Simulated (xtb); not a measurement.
H2Al2Br4, singlet, at a GFN2-xTB geometry (such geometries of metal compounds can be far from the true shape).

Input for xtb:
```
$ xtb mol.xyz --gfn 1 --vomega --json

# file mol.xyz
8

Al     1.33883180    -0.00324852     0.00512082
Al    -1.33883180     0.00324852    -0.00512082
H      0.00289370     1.18758897    -0.00317581
Br     2.18407059     0.00019421     2.06268283
Br     2.19975858    -0.01083108    -2.04591538
H     -0.00289370    -1.18758897     0.00317581
Br    -2.19975858     0.01083108     2.04591538
Br    -2.18407059    -0.00019421    -2.06268283
```

**Question.** What does this run give for the vertical electron affinity (with the method's empirical shift), vertical ionisation energy (with the method's empirical shift)?

**Answer.** 
| Quantity | Result |
|---|---|
| vertical electron affinity (with the method's empirical shift) | 0.60 eV |
| vertical ionisation energy (with the method's empirical shift) | 9.47 eV |
